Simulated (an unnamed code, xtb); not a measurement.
## Relative energy of two structures of CH3AgNNa

Structure a is a singlet given by its coordinates and structure b is a singlet given by its coordinates. Both are isolated molecules in the gas phase, relaxed with PBE0-D3(BJ)/def2-SVP.

a (Å):

```xyz
7

C    -2.0208   -1.3944    2.4194
Ag   -1.0077   -0.4367    0.7932
N    -1.9046   -2.6640    2.6564
Na   -0.5116   -3.0851    0.9543
H    -0.0928   -0.0499   -0.5289
H    -2.4464   -2.9857    3.4677
H    -2.6833   -0.8329    3.1181
```

Close contacts (Å): C1–Ag2 2.14, C1–N3 1.30, C1–Na4 2.70, Ag2–Na4 2.70, N3–Na4 2.24, C1–H7 1.11, Ag2–H5 1.65, N3–H6 1.03.

b (Å):

```xyz
7

C    -1.3943   -2.2741    0.5344
Ag   -0.9741   -0.6785    3.1193
N    -1.8878   -1.9015    1.6313
Na   -3.5177   -1.8442    3.0975
H    -1.9527   -2.9189   -0.1856
H    -0.3741   -2.0060    0.1765
H    -0.5710    0.2099    4.4177
```

Close contacts (Å): C1–N3 1.26, Ag2–N3 2.13, Ag2–Na4 2.80, N3–Na4 2.19, C1–H5 1.12, C1–H6 1.11, Ag2–H7 1.62.

Energies in hartree; the thermal terms are from PBE0-D3(BJ)/def2-SVP harmonic frequencies (ideal gas, rigid rotor, one conformer each, 298.15 K, 1 atm) and include the zero-point energy:

```
                               a           b
E, CCSD(T)/def2-TZVP  −403.111360  −403.111079
   zero-point energy     0.036935     0.036032
        H(298 K) − E     0.044014     0.043304
        G(298 K) − E     0.005925     0.004687
```

Question: Work out ΔE, ΔE₀, ΔH and ΔG for a → b in kJ/mol (1 Eh = 2625.50 kJ/mol) and the equilibrium ratio [b]/[a].

Answer: 1. ΔE = −403.111079 − (−403.111360) = +0.000281 Eh = +0.74 kJ/mol.
2. ΔE₀ = ΔE + ΔZPE = +0.000281 + (−0.000903) Eh = −1.63 kJ/mol.
3. ΔH = ΔE + (−0.000710) Eh = −1.13 kJ/mol.
4. ΔG = ΔE + (−0.001238) Eh = −2.51 kJ/mol, so ΔS = (ΔH − ΔG)/T = +4.6 J/(mol K).
5. kT = 0.9442 mEh, so K = [b]/[a] = exp(−ΔG/kT) = exp(+1.01) ≈ 2.8.

The two are too close for this level to say which is favoured. An error of 4 kJ/mol in ΔG would change K by a factor of 5. Mirror images and further conformers aren't counted.

Other levels gave ΔE = −22.7 (GFN2-xTB); −55.9 (HF/STO-3G, GFN2-xTB geometries); +13.7 (r2SCAN-D4/def2-SVP, GFN2-xTB geometries); −1.3 (PBE0-D3(BJ)/def2-SVP); −7.9 (HF/def2-TZVP); −0.9 (MP2/def2-TZVP) kJ/mol. The correlated steps freeze 3 core orbitals; the last core shell of Ag and Na is correlated, in a basis made for valence electrons. Atoms past krypton carry core potentials in the def2 sets, without spin–orbit terms. Programs: unnamed code, xtb 6.7.1.

Wall time of the runs with 7 atoms in the input: unnamed code (10 runs), 0.48 to 96 s each. They ran on 2 threads of Arm Neoverse V1. Each time covers all that its run computed. The hosts were shared, and the unnamed code was a development build.
